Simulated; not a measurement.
Fr XXXVI, configuration [Kr] 4d10 4f6.

All-electron calculation, scalar-relativistic Kohn-Sham, PBE, spin-unpolarised, spherical densities, finite nucleus; Fermi nuclear charge, rms radius 5.6951 fm. Program: a radial shooting solver on a logarithmic mesh with Libxc functionals.

Energy parts (hartree):
| part | energy |
|---|---|
| total | -23587.5830 |
| kinetic | 27225.3144 |
| electron-nucleus | -56727.4252 |
| Hartree | 6290.0717 |
| exchange-correlation | -375.5438 |

Orbitals (lengths in bohr, moments of r in powers of bohr; <r^-3> diverges for s and p1/2; r(90%) holds 90 % of the orbital's charge):
| orbital | occ. | eigenvalue (hartree) | r(90%) | <r^-3> | <r^4> |
|---|---|---|---|---|---|
| 1s | 2 | -3770.723 | 0.0273 | - | 2.625e-07 |
| 2s | 2 | -728.6987 | 0.0970 | - | 0.00003689 |
| 2p | 6 | -623.6249 | 0.0934 | 37600 | 0.00003192 |
| 3s | 2 | -215.0207 | 0.235 | - | 0.001289 |
| 3p | 6 | -185.3329 | 0.243 | 8999 | 0.001472 |
| 3d | 10 | -157.4656 | 0.228 | 1048 | 0.001122 |
| 4s | 2 | -84.17593 | 0.480 | - | 0.02314 |
| 4p | 6 | -73.94391 | 0.511 | 2569 | 0.02945 |
| 4d | 10 | -63.14292 | 0.529 | 282.9 | 0.03329 |
| 4f | 6 | -52.02771 | 0.518 | 66.88 | 0.02951 |

The highest occupied level is 4f at -1415.7 eV. For comparison, the ionisation energy in NIST's Atomic Spectra Database is 1460 eV (theoretical). In exact Kohn-Sham theory the highest level is minus the ionisation energy, but local and semilocal functionals leave it too shallow, through self-interaction and a potential that decays too fast; potentials with the right tail come closer.

Beside tabulated values, note that spin-unpolarised runs miss the spin-polarisation part of the exchange energy of open shells, and scalar-relativistic runs lack spin-orbit coupling.

Timing: the run behind this took 0.06 s (wall time) on one thread (processor not recorded).
